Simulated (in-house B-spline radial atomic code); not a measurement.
The neptunium ion Np²⁶⁺: [Kr] 4d10 4f14 5s2 (5p1/2)2 (5p3/2)3

Method: Dirac-Hartree-Fock, average of the jj configuration, Fermi nucleus of rms radius 5.74355 fm. Calculated with a B-spline radial code for spherical atoms.

Effective charges: Z_r = [3n² - l(l+1)]/(2<r>) from the radius, Z_e = n√(-2ε) from the energy, and Slater's rules. Values are occupation-weighted means over j. An effective charge above Z reflects the relativistic contraction of the inner shells.

```
shell  electrons   ε (eV)  <r> (bohr)     Z_r    Z_e  Slater
   1s          2  -120220     0.01344  111.61  94.00   92.70
   2s          2   -23287     0.05558  107.95  82.74   88.85
   2p          6   -19765     0.05188   96.38  76.23   88.85
   3s          2  -6477.1      0.1445   93.40  65.46   81.75
   3p          6  -5472.3      0.1481   84.40  60.17   81.75
   3d         10  -4456.2      0.1364   76.99  54.29   71.85
   4s          2  -2180.9      0.3128   76.72  50.64   65.25
   4p          6  -1840.7       0.334   68.86  46.53   65.25
   4d         10  -1454.5      0.3472   60.49  41.36   53.85
   4f         14  -1071.7      0.3386   53.16  35.50   42.45
   5s          2  -944.34      0.6193   60.55  41.66   35.70
   5p          5  -825.35      0.6669   54.73  38.94   35.70
```

The least bound orbital is 5p3/2 at -796.2 eV, and it is also the most diffuse (<r> = 0.6888 bohr).

For the 1s electron the small component carries 13.1 % of the norm, the zero-frequency Breit interaction raises the level by 530.8 eV, self-energy by 365.8 eV, and vacuum polarisation lowers it by 92.7 eV.

Timing: the calculation behind this took 0.71 s of wall time on one thread (processor not recorded).
